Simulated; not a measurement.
`CCB(Cl)Cl` + HI → `ClB(Cl)I` + `CC`  (ligand exchange at a B–C bond)

Program: an electronic-structure code. Geometries: PBE0-D4/def2-TZVP. ΔE: electronic, gas phase. CCSD(T)/CBS adds triple-zeta CCSD(T) − MP2 to the extrapolated MP2 energy (def2 sets, frozen cores). This one scheme is used for every species. DFT in def2-TZVPP. B3LYP here is the variant with VWN-RPA as its local correlation; programs differ in this. def2 core potentials past Kr. For I outer-core shells are correlated without core-valence functions, which leaves a few kJ/mol of doubt a bond. One conformer a species, not always the lowest.

`CCB(Cl)Cl`:

```xyz
10

C    -0.320   -1.003   -0.700
C    -0.496    0.268    0.117
B     0.783    0.930    0.708
Cl    2.383    0.266    0.468
Cl    0.647    2.399    1.655
H     0.144   -1.795   -0.109
H     0.321   -0.832   -1.568
H    -1.280   -1.375   -1.062
H    -1.177    0.098    0.962
H    -1.006    1.044   -0.471
```

HI:

Cartesian coordinates in Å:
```
I 0.304 -0.340 0.663
H -0.304 0.340 -0.663
```

`ClB(Cl)I`:

```xyz
4

Cl   -1.533   -0.902   -0.138
B    -0.083    0.033    0.034
Cl   -0.135    1.575    0.828
I     1.751   -0.707   -0.724
```

`CC`:

Cartesian coordinates in Å:
```
C -0.120 0.537 0.523
C 0.120 -0.537 -0.523
H 0.391 0.303 1.460
H 0.242 1.511 0.186
H -1.184 0.643 0.748
H -0.391 -0.303 -1.460
H -0.242 -1.511 -0.186
H 1.184 -0.643 -0.748
```

```json
{"species": "`CCB(Cl)Cl`", "B3LYP-D4 energy (Eh)": "-1024.68211"}
{"species": "HI", "B3LYP-D4 energy (Eh)": "-298.40630"}
{"species": "`ClB(Cl)I`", "B3LYP-D4 energy (Eh)": "-1243.23400"}
{"species": "`CC`", "B3LYP-D4 energy (Eh)": "-79.87051"}
```

(1) Work out ΔE.

Largest T1 diagnostic among the species: 0.011.

Answers

(1) ΔE = (-1243.23400) + (-79.87051) − (-1024.68211) − (-298.40630) = -0.01610 Eh = -42.3 kJ/mol. CCSD(T)/CBS gives -44.1 kJ/mol.

From PBE to PBE0 (25 % exact exchange), in def2-TZVPP and without D4, ΔE moves by +3.9 kJ/mol. At CCSD(T), def2-SVP lies +6.4 kJ/mol from the extrapolated value and def2-TZVPP +4.3 kJ/mol. Leaving LDA and LC-ωPBE aside and taking each functional with its dispersion term where it has one, the values, not all of them listed here, spread over 12.0 kJ/mol, from revPBE-D4 to CAM-B3LYP-D4. LDA lies +10.6 kJ/mol from PBE without D4.

Wall times of runs on species here (2 to 10 atoms): revPBE-D4/def2-TZVPP single point (4 runs), 0.3 to 2 s each on 2 to 4 threads; PBE0-D4/def2-TZVPP single point (4 runs), 0.35 to 3.2 s each on 2 to 4 threads; CCSD(T)/def2-SVP single point (4 runs), 0.35 to 5.5 s each on 2 to 4 threads; LC-wPBE/def2-TZVPP single point, 2.5 s on 4 threads; PBE0-D4/def2-TZVP relaxation (4 runs), 2 to 32 s each on 2 to 4 threads; PBE0-D4/def2-TZVP vibrational analysis (4 runs), 3.6 s to 3.8 min each on 2 to 4 threads. The processor was Arm Neoverse V1 (where recorded). Some hosts were shared, so the times are rough. The program was a development build.
